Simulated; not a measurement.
A set of 12 reactions (group exchange), with CCSD(T)/CBS values in kJ/mol:

```tsv
reaction	ΔE
`[SiH3]C1=CN1` + `C[Si](F)(F)C=O` → `O=C[Si](F)(F)[SiH3]` + `CC1=CN1`	66.9
`[F][Zn][O][SiH3]` + `CCOCF` → `FCOC[SiH3]` + `C[O][Zn][F]`	208.7
`ClB(Cl)[SiH2][GeH3]` + `CC(C)C` → `CC(C)CB(Cl)Cl` + `[SiH3][GeH3]`	-17.0
`CC(F)(F)CC(F)F` + `FC(F)F` → `FC(F)CC(F)(F)C(F)(F)F` + CH₄	27.3
`B[SiH2][InH2]` + `CC(N)F` → `BCC(N)F` + `[SiH3][InH2]`	8.4
`B[Te][SiH2]N` + `CCF` → `N[SiH2]CF` + `B[Te]C`	81.7
`[SiH3]C#CS` + `C#C[SiH](F)F` → `F[SiH](F)C#C[SiH3]` + `C#CS`	5.9
`C#C[SiH2][SiH2]C` + `C=N` → `C[SiH2][SiH2]C=N` + `C#C`	44.4
`O[B]([GeH3])CCl` + `FCCF` → `FC[CH](F)[GeH3]` + `OBCCl`	6.3
`[CH3][Al]([Cl])[SiH](O)F` + `CCO` → `[CH3][Al]([CH3])[Cl]` + `OC[SiH](O)F`	-44.3
`[SeH][SnH3]` + `N=C[SiH3]` → `N=C[SiH2][SeH]` + `[SnH4]`	14.8
`OC=C(F)F` + `[AlH3]` → `FC(F)=[CH][AlH2]` + H₂O	-141.4
```

Isolated molecules relaxed with PBE0-D4/def2-TZVP; ΔE leaves out vibrations. CCSD(T)/CBS is the MP2 limit (def2-TZVPP, def2-QZVPP) plus CCSD(T) − MP2 in def2-TZVPP, frozen cores. This one scheme is used for every species. Functionals use def2-TZVPP. B3LYP here is the variant with VWN-RPA as its local correlation; programs differ in this. def2 core potentials past Kr. For Ge, In, Se, Sn, Te outer-core shells are correlated without core-valence functions, which leaves a few kJ/mol of doubt a bond. Scalar relativity is left out up to krypton. One conformer a species, not always the lowest.

(1) Give the mean, mean absolute and largest difference (level minus CCSD(T)/CBS, kJ/mol) for: PBE-D4, PBE0-D4, B3LYP-D4, ωB97X-V, B2PLYP, PBE, B3LYP, MP2/def2-TZVPP, SCS-MP2/def2-TZVPP, CCSD/def2-TZVPP, MP2/def2-QZVPP, SCS-MP2/def2-QZVPP, HF/CBS(def2), CCSD/CBS(def2). (An estimate is asked.)

The largest T1 diagnostic in the set is 0.017, for `C[O][Zn][F]` (customary mark 0.02).

CCSD(T)/CBS is a level of theory with its own doubt, and the functionals carry their triple-zeta basis error, so these figures describe this set and don't rank the functionals.

Results:

(1) Computed: 
| level | mean | mean absolute | largest |
| --- | --- | --- | --- |
| PBE-D4 | 0.0 | 9.9 | -28.7 |
| PBE0-D4 | 0.3 | 6.7 | -14.8 |
| B3LYP-D4 | -1.1 | 4.3 | -13.4 |
| ωB97X-V | -2.9 | 5.6 | -16.5 |
| B2PLYP | 0.0 | 2.4 | -8.2 |
| PBE | 0.8 | 9.2 | -26.5 |
| B3LYP | 0.2 | 5.1 | 15.3 |
| MP2/def2-TZVPP | 0.1 | 4.5 | -7.6 |
| SCS-MP2/def2-TZVPP | 0.1 | 3.5 | -10.2 |
| CCSD/def2-TZVPP | -0.8 | 3.0 | -12.9 |
| MP2/def2-QZVPP | 0.5 | 4.8 | -10.4 |
| SCS-MP2/def2-QZVPP | 0.4 | 3.3 | -9.2 |
| HF/CBS(def2) | 0.3 | 11.9 | -63.1 |
| CCSD/CBS(def2) | -0.1 | 1.9 | -10.3 |

Wall times of runs on species here (3 to 16 atoms): PBE-D4/def2-TZVPP single point (48 runs), 0.25 to 14 s each on 2 to 4 threads, plus one NVIDIA H100 GPU for 4 of the runs; wB97X-V/def2-TZVPP single point (48 runs), 0.5 s to 1.7 min each on 2 to 4 threads, plus one NVIDIA H100 GPU for 4 of the runs; MP2/def2-QZVPP single point (38 runs), 4.2 to 53 s each on 2 to 4 threads, plus one NVIDIA H100 GPU for 4 of the runs; PBE0-D4/def2-TZVP vibrational analysis (36 runs), 0.8 s to 4.6 min each on 2 to 4 threads, plus one NVIDIA H100 GPU for 3 of the runs. They ran on various AMD EPYC, Arm Neoverse and Intel Xeon processors (where recorded). Some hosts and some GPUs were shared, and the program was a development build.
